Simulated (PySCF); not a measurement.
## Core-level binding energies of `C[S][GeH2][O][SiH3]`

CH8GeOSSi.
Cartesian coordinates in Å at the PBE0-D3(BJ)/def2-SVP level; atoms count from 1:
```
atom  x, y, z in Å
C1     1.9729    0.9467    0.1880
S2     0.9341    0.5152    1.6229
Ge3    0.0883   -1.3969    0.9029
O4    -1.0520   -1.0724   -0.4245
Si5   -2.0260    0.2401   -0.7339
H6     2.4855    1.8837    0.4439
H7     1.3641    1.1116   -0.7116
H8     2.7290    0.1733   -0.0073
H9     1.1741   -2.2935    0.2903
H10   -0.6695   -2.0263    2.0807
H11   -2.8039    0.6442    0.4779
H12   -1.2189    1.4125   -1.1955
H13   -2.9716   -0.1512   -1.8179
```

Computed with delta-SCF UKS SCAN, pcX-2 on the ionised atom, pcseg-1 elsewhere, spin-free X2C (PySCF). Each binding energy is the total energy of the core-ionised species, with the hole localised on one atom, minus that of the ground state; both are solved self-consistently, so orbital relaxation is included.

Problem. Give the core binding energies atom by atom.

Solution. 
```csv
atom(s),bonded to,level,binding energy (eV),2p1/2 (eV),count
C1,S and 3 H,C 1s,291.48,–,1
S2,C and Ge,S 1s,2476.73,–,1
O4,Ge and Si,O 1s,537.28,–,1
Si5,O and 3 H,Si 2p3/2,107.23,107.86,1
Si5,O and 3 H,Si 1s,1847.15,–,1
```

Problem. Which photon energy gives electrons from S 1s of S2 a kinetic energy of 50 eV, and what is their de Broglie wavelength?

Solution. hν = 2476.73 + 50 = 2526.73 eV, recoil neglected; λ = 12.264 Å/√(E/eV) = 1.73 Å.

Not every level is listed. Spin–orbit and ligand-field terms were added within each 2p shell after the spin-free SCF. 2p1/2 minus 2p3/2 (ligand field included): Si 0.62 eV. No level of germanium is listed. Geometry: PBE0-D3(BJ)/def2-SVP, one conformer, isolated molecule.

On an Arm Neoverse V2 with one thread, no GPU (shared host), this took 34 s wall and 0.62 GiB of memory at its peak.
